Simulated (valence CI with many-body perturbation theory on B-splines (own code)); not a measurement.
**Bh35+: key properties**

Method: valence CI with perturbative core correlation (CI+MBPT): four valence electrons over a frozen Dirac-Fock core [Xe] 4f14, radial functions for each j: 7 s, 7 p, 8 d, 6 f, 4 g, 1 h, with the one-electron correlation potential Σ1 (screened to all orders), the two-electron term Σ2, the three-electron term Σ3, Breit, model QED; selected single and double excitations, second order for the rest, scaled by the run's own slope (own B-spline code, finite nucleus).

No measured spectrum was set against this ion. As an estimate, large intervals hold to a few tenths of a per cent, small ones and those within an open d or f shell to about a per cent. Excitations out of the core, of the other parity, are not computed and may begin above about 118 eV (a cautious bound); beyond it only levels of the ground parity were kept, without lifetimes.

Levels are named by their leading jj configuration (3d3/2^4 stands for four electrons in 3d with j = 3/2), which in mixed levels can hold well under half, so a name can repeat and another be missing.

Rates and lifetimes use the calculated energies. Strong lines usually hold to 10 to 20 %, long lifetimes can be off by a factor of two.

Task: What is the ground level?

Result: (5d3/2^4) J=0, composition 61 % 5d⁴ ³P + 24 % 5d⁴ ⁵D + 15 % 5d⁴ ¹S.

Task: Name the longest-lived excited levels whose lifetime is computed, and their main decay.

Result: (5d3/2^3 5d5/2) J=3 at 32.64 eV lives 48.1 ms, mostly by M1 to (5d3/2^3 5d5/2) J=4. The lifetime of (5d3/2^3 5d5/2) J=4 is too uncertain to give, and may be longer.

Task: How well does LS coupling describe the low levels?

Result: Among the lowest 20 levels the leading LS term, summed over configurations, holds 49 % on average. For single configurations the figures are 49 % in LS and 98 % in jj coupling. Terms mix most in the J = 2 level at 31.74 eV, where the leading one holds 27 %.

Task: What is the ionisation energy?

Result: 1198.8 eV; NIST lists 1197 ± 5 eV (theoretical).

The calculation behind this took 3.6 min on one thread of Arm Neoverse N1. The host was shared with other jobs.
